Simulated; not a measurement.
Reactions of H6SeSi2 (`[SiH3][SiH2][SeH]`).

Computed with an electronic-structure code on PBE0-D4/def2-TZVP structures; ΔE is electronic, products minus reactants. CCSD(T)/CBS adds triple-zeta CCSD(T) − MP2 to the extrapolated MP2 energy (def2 sets, frozen cores). This one scheme is used for every species. DFT in def2-TZVPP. B3LYP here is the variant with VWN-RPA as its local correlation; programs differ in this. For Br, Ga, Se outer-core shells are correlated without core-valence functions, which leaves a few kJ/mol of doubt a bond. Scalar relativity is left out up to krypton. One conformer a species, not always the lowest.

```csv
reaction,B3LYP-D4 (eV)
`[SiH3][SiH2][SeH]` + NH₃ → `N[SiH2][SeH]` + SiH₄,-0.53
`[SiH3][SiH2][SeH]` + `N[SiH]([SiH3])CCl` → `N[SiH2][SiH2][SeH]` + `[SiH3][SiH2]CCl`,0.07
`[SiH3][SiH2][SeH]` + `[OH][GaH][Br]` → `[SiH3][O][GaH][Br]` + `[SiH3][SeH]`,-0.96
`[SiH3][SiH2][SeH]` + `[NH2][AlH2]` → `[AlH2][NH][SiH2][SiH3]` + H₂Se,0.14
```

Problem. Give the CCSD(T)/CBS values in the same order. (An estimate is asked.)

Solution. The program gave: -0.52, 0.07, -0.97, 0.17 eV.

Largest T1 diagnostic: 0.013, for `[AlH2][NH][SiH2][SiH3]`.

Wall times of runs on species here (3 to 13 atoms): PBE0-D4/def2-TZVPP single point (13 runs), 0.45 to 4.9 s each; CCSD(T)/def2-TZVPP single point (13 runs), 1 s to 3.9 min each. They ran on 2 to 4 threads of various AMD EPYC and Arm Neoverse processors (where recorded). Some hosts were shared with other jobs. The program was a development build.
